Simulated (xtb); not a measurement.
xtb input (GFN2-xTB):

```bash
xtb mol.xyz --gfn 2 --ohess tight --chrg 1 --uhf 0
```
mol.xyz:
```
15

Br     1.51711264     1.86818806     1.81084989
H      0.03171957     1.86572831     1.83008397
O     -0.51672769     1.14046516     0.02377489
H     -0.99507574     0.40506922    -0.44743721
H      0.28409513     1.25962392    -0.50462284
O      1.22545325    -0.64639986    -0.45466936
H      0.88335938    -0.26669300     0.37232701
H      1.61072833    -1.45355675    -0.15953203
O     -0.96515694    -0.96488809     0.98942448
H     -1.10565246    -0.12034629     1.48327006
H     -1.85193127    -1.31196296     0.90283148
O     -0.27887932    -0.98028473    -2.44896105
H      0.09584582    -1.55477778    -1.83717831
H      0.42218152    -0.32646910    -2.50856340
H     -0.36032673     1.07746844     1.01100706
```

End of the output:

```
   ------------------------------------------------------------------------

         :::::::::::::::::::::::::::::::::::::::::::::::::::::
         ::                  THERMODYNAMIC                  ::
         :::::::::::::::::::::::::::::::::::::::::::::::::::::
         :: total free energy         -24.955854762717 Eh   ::
         ::.................................................::
         :: total energy              -25.020762810130 Eh   ::
         :: zero point energy           0.107503959288 Eh   ::
         :: G(RRHO) w/o ZPVE           -0.042595911874 Eh   ::
         :: G(RRHO) contrib.            0.064908047413 Eh   ::
         :::::::::::::::::::::::::::::::::::::::::::::::::::::

optimized geometry written to: xtbopt.xyz

           -------------------------------------------------
          | TOTAL ENERGY              -25.020762810130 Eh   |
          | TOTAL ENTHALPY            -24.897381124369 Eh   |
          | TOTAL FREE ENERGY         -24.955854762717 Eh   |
          | GRADIENT NORM               0.000169361224 Eh/α |
          | HOMO-LUMO GAP               7.133194579891 eV   |
           -------------------------------------------------

------------------------------------------------------------------------
------------------------------------------------------------------------
Note: The following floating-point exceptions are signalling: IEEE_UNDERFLOW_FLAG IEEE_DENORMAL
normal termination of xtb
 total:
 SCF:
 ANC optimizer:
 analytical hessian:
```

It need not be the lowest isomer of its formula.
